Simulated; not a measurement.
## Abstraction of H: CH4OZn + Al(SH)2 → CH3OZn + AlH(SH)2

Gas-phase species: CH4OZn `C[O][ZnH]`, singlet; Al(SH)2, doublet; CH3OZn `C[O][Zn]`, doublet; AlH(SH)2, singlet. A radical takes H: the energy is the difference in strength between the Zn–H bond broken and the Al–H bond made.

Shapes, held fixed at every level: PBE0-D4/def2-TZVP. Flexible molecules stand in one conformer, not always the lowest. Programs: an electronic-structure code. The zero-point and thermal change to 298 K, harmonic and unscaled (PBE0-D4/def2-TZVP), is +0.2 kJ/mol.

```csv
level,kind,ΔH(298 K) (kJ/mol),core time (sum over the molecules)
HF/def2-SVP,Hartree–Fock,-34.8,–
HF/def2-TZVPP,Hartree–Fock,-40.2,–
SPW92/def2-TZVPP,LDA,+3.3,15 s
BHLYP-D4/def2-TZVPP,global hybrid,-26.4,31 s
PBE0-D4/def2-TZVPP,global hybrid,-13.6,28 s
r2SCAN0-D4/def2-TZVPP,global hybrid,-13.4,47 s
wB97M-V/def2-TZVPP,range-separated hybrid,-19.9,85 s
wB97X-V/def2-TZVPP,range-separated hybrid,-16.4,64 s
```

wB97X-V/def2-TZVPP gives ΔH(298 K) = -16.4 kJ/mol; the levels span -40.2 to +3.3. They disagree on the sign: 1 of 8 are positive. The median of the levels is -18.2. No measured value is set beside it here. Open shells run unrestricted. Relativity is left out for Zn. Core time is wall time times threads, on shared x86 and Arm servers, and rough.

Time and hardware: 36 timed runs behind this (inputs of 5 to 7 atoms) took 0.65 to 81 s of wall time each (median 4.2 s), on 2 to 4 threads of AMD EPYC 7R13 or Intel Xeon 6975P-C (where recorded), plus one NVIDIA H100 GPU for 2 of the runs. Some hosts and some GPUs were shared, so the times are rough. The program was a development build.
